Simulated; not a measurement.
Pt(allyl)Cl(PH3) (C₃H₈ClPPt), 14 atoms. Hardware: 4 threads of Arm Neoverse N1 on a shared host.

In the def2 sets Pt takes a core potential; there is no spin–orbit coupling. Correlated methods freeze 13 core orbitals; core or outer-core shells of Pt are correlated, in sets that lack core-valence functions.

Task: How many basis functions does each of these runs have, and roughly what does it cost? CCSD(T)/def2-SVP, charge 0 triplet, energy, from earlier orbitals; PBE0-D4/def2-TZVP, charge 0 unrestricted singlet, energy, from earlier orbitals; PBE with 40 % exact exchange/def2-SVP, charge 0 singlet, energy, from earlier orbitals; PBE0-D4/def2-TZVP, charge 1 doublet, energy, from earlier orbitals; PBE0-D4/def2-TZVP, charge 0 singlet, energy, from earlier orbitals; PBE-D4/def2-SVP, charge 0 singlet, energy, from earlier orbitals; PBE with 15 % exact exchange/def2-SVP, charge 0 singlet, energy, from earlier orbitals; PBE0-D4/def2-SVP, charge 0 unrestricted singlet, energy with a search over starts; PBE with 40 % exact exchange/def2-SVP, charge 0 triplet, energy, from earlier orbitals; PBE-D4/def2-TZVP, charge 0 triplet, energy, from earlier orbitals; PBE0-D4/def2-TZVP, charge 0 triplet, energy, from earlier orbitals; MP2/def2-TZVP, charge 0 triplet, energy, from earlier orbitals.

Result: Other jobs shared the machine, so times can vary by a factor of up to 3. A dash marks memory too small to be measured apart from the calling script's.

```csv
run,functions,fitting or Cholesky vectors,wall time,peak host memory (GiB)
"PBE-D4/def2-SVP, charge 0 singlet, energy, from earlier orbitals",150,1673,3.5 s,–
"PBE with 15 % exact exchange/def2-SVP, charge 0 singlet, energy, from earlier orbitals",150,1684,4.8 s,–
"PBE with 40 % exact exchange/def2-SVP, charge 0 singlet, energy, from earlier orbitals",150,1500,6 s,–
"PBE0-D4/def2-SVP, charge 0 unrestricted singlet, energy with a search over starts",150,1500,9.5 s,0.65
"PBE with 40 % exact exchange/def2-SVP, charge 0 triplet, energy, from earlier orbitals",150,1503,10 s,–
"PBE0-D4/def2-TZVP, charge 0 singlet, energy, from earlier orbitals",255,1856,10 s,0.92
"PBE-D4/def2-TZVP, charge 0 triplet, energy, from earlier orbitals",255,1814,11 s,–
"MP2/def2-TZVP, charge 0 triplet, energy, from earlier orbitals",255,1786,20 s,0.89
"PBE0-D4/def2-TZVP, charge 0 unrestricted singlet, energy, from earlier orbitals",255,1856,23 s,1.2
"PBE0-D4/def2-TZVP, charge 0 triplet, energy, from earlier orbitals",255,1856,25 s,1.2
"PBE0-D4/def2-TZVP, charge 1 doublet, energy, from earlier orbitals",255,1856,26 s,1.3
"CCSD(T)/def2-SVP, charge 0 triplet, energy, from earlier orbitals",150,1503,7.7 min,4
```
